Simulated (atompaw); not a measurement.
Sm (Z = 62): PAW (atompaw) pseudisation with PBE, scalar-relativistic reference atom.

- Element: Sm (Z = 62)
- Generator: atompaw 4.2.0.5
- Type: PAW
- Functional: PBE
- Relativity: scalar-relativistic
- Frozen core: [Xe]
- Valence charge: 8
- Reference configuration: 4f6 5d0 6s2 6p0
- Partial waves: 6s (bound): rc 3.00 bohr; 6s channel at 0.05 Ry: rc 3.00 bohr; 6p (bound, empty): rc 3.00 bohr; 6p channel at 2.75 Ry: rc 3.00 bohr; 5d (bound, empty): rc 3.00 bohr; 5d channel at 3.55 Ry: rc 3.00 bohr; 4f (bound): rc 1.30 bohr; 4f channel at 2.5 Ry: rc 1.30 bohr
- Local potential: ultrasoft scheme with l = 4 at 0 Ry, radius 2.30 bohr
- Core correction: smooth core density matched at 2.85 bohr
- Augmentation charge: besselshape compensation charge, radius 2.40 bohr; PAW radius 3.00 bohr; waves and projectors: custom rrkj gramschmidtortho

All-electron outer shells of the reference configuration (PBE, scalar-relativistic, ld1.x):

```csv
shell,level (eV),outermost node (bohr),outermost maximum (bohr)
5s,-43.27,0.69,1.27
5p,-23.23,0.73,1.43
6s,-3.58,1.70,3.66
4f,-2.47,–,0.61
5d,-1.68,0.84,2.17
6p,-1.21,2.06,4.94
```

(1) Does this generation succeed?

## Answers

(1) No. atompaw 4.2.0.5 stopped with "atompaw: The overlap operator has at least one negative eigenvalue!": the overlap operator built from these waves and projectors is not positive definite.

Time and hardware: the atompaw run behind this lasted 10 s of wall time on one thread (processor not recorded).
